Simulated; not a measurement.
Reactions of BH$_{7}$SeSi$_{2}$, SMILES `B[Se][SiH2][SiH3]`.

Calculated with an electronic-structure code (gas phase, PBE0-D4/def2-TZVP geometries, no zero-point term in ΔE). CBS: MP2 limit from def2 TZ/QZ plus the TZ coupled-cluster correction, frozen cores. This one scheme is used for every species. For Ge, Se outer-core shells are correlated without core-valence functions, which leaves a few kJ/mol of doubt a bond. Scalar relativity is left out up to krypton. One conformer a species, not always the lowest.

Question: Order these by ΔE at CCSD(T)/CBS, lowest first. (Estimate.)
A. `B[Se][SiH2][SiH3]` + `[CH3][GeH2][SeH]` → `B[CH2][GeH2][SeH]` + `[SiH3][SiH2][SeH]`
B. `B[Se][SiH2][SiH3]` + `OBF` → `FBO[SiH2][SiH3]` + `B[SeH]`
C. `B[Se][SiH2][SiH3]` + `O[SiH2][GeH3]` → `BO[SiH2][GeH3]` + `[SiH3][SiH2][SeH]`

Answer: C (-49.3 kJ/mol), B (-18.7 kJ/mol), A (+70.7 kJ/mol).

Largest T1 diagnostic: 0.014, for `B[Se][SiH2][SiH3]`.

Wall times of runs on species here: PBE0-D4/def2-TZVP vibrational analysis (7 runs), 31 s to 3.4 min each. They ran on 2 to 4 threads of various Arm Neoverse and Intel Xeon processors (where recorded). Some shared hosts; development build.
